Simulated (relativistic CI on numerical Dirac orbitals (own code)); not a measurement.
Slater and spin-orbit integrals, Mc55+

Calculated at this level of theory: Dirac-Coulomb-Breit CI, orbitals from a KLI potential per configuration, model QED (radiative potential, 1s self-energy scaled to tabulated hydrogen-like ionisation energies up to Z = 110 and extrapolated), unscaled Slater integrals (own radial code, finite nucleus).

Slater integrals F^k, G^k are unscaled and averaged over j, outside the closed core [Kr]; ζ comes from projecting the Hamiltonian with its Breit term on Σ l·s of the shell.

- 4d10 4f13 5s: ζ(4f) = 101040, G^3(4f,5s) = 70370 cm⁻¹; <r>(4f) = 0.2305, <r^2>(4f) = 0.06053, <r>(5s) = 0.3935, <r^2>(5s) = 0.1733 (bohr units).
- 4d10 4f12 5s2: F^2(4f,4f) = 461800, F^4(4f,4f) = 302390, F^6(4f,4f) = 221590, ζ(4f) = 102180 cm⁻¹; <r>(4f) = 0.2295, <r^2>(4f) = 0.05999 (bohr units).
- 4d10 4f13 5p: ζ(4f) = 101220, F^2(4f,5p) = 191840, G^2(4f,5p) = 56819, G^4(4f,5p) = 54439, ζ(5p) = 1.8411e+06 cm⁻¹; <r>(4f) = 0.2304, <r^2>(4f) = 0.06047, <r>(5p) = 0.4319, <r^2>(5p) = 0.2101 (bohr units).

Averages of the first 10 configurations, taken without configuration mixing, which lowers the lowest level and can move excited configurations by several eV; other configurations of the list can lie among them:

```csv
Configuration,Parity,States,Average energy above the lowest level (eV)
4d10 4f14,even,1,0.2
4d10 4f13 5s,odd,28,452.1
4d10 4f12 5s2,even,91,921.6
4d10 4f13 5p,even,84,801.0
4d10 4f12 5s 5p,odd,1092,1266.0
4d9 4f14 5s,even,20,1048.4
4d9 4f13 5s2,odd,140,1513.3
4d10 4f13 5d,odd,140,1130.3
4d10 4f12 5s 5d,even,1820,1599.6
4d10 4f12 5p2,even,1365,1620.7
```

The run behind this took 1.1 s of wall time on one thread (processor not recorded).
